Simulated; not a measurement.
Np LXXIII, 21 electrons, occupied as [Ar] 3d3 (the NIST ground configuration). All-electron calculation, non-relativistic Kohn-Sham, PBE, spin-polarised, spherical densities, point nucleus; open shells are filled with parallel spins first (spin-orbit coupling, left out, can overturn this in heavy ions); relativity is left out, which matters for an element this heavy. Program: a radial shooting solver on a logarithmic mesh with Libxc functionals.

Normalised radial functions P(r) = r R(r), r in bohr:

r           3p up
0.001429   0.0164
0.001787   0.0253
0.002218   0.0381
0.002753   0.0573
0.003417   0.0855
0.00424    0.1267
0.005305   0.1885
0.006584   0.2733
0.008171   0.3903
0.01014    0.5468
0.01259    0.7479
0.01575    1.0017
0.01954    1.2745
0.02426    1.5374
0.0301     1.7238
0.03766    1.7322
0.04674    1.4470
0.05801    0.7914
0.072     -0.2174
0.08936   -1.3989
0.1118    -2.4412
0.1387    -2.8863
0.1722    -2.6119
0.2137    -1.8157
0.2652    -0.9423
0.3318    -0.3319
0.4118    -0.0793
0.5111    -0.0114

3p up: eigenvalue -9151.6 eV, 1 radial node at r = 0.0690 bohr, <r> = 0.151 bohr, 90 % of the charge inside 0.222 bohr.

The run behind this needed 0.1 s of wall time on one thread (processor not recorded).
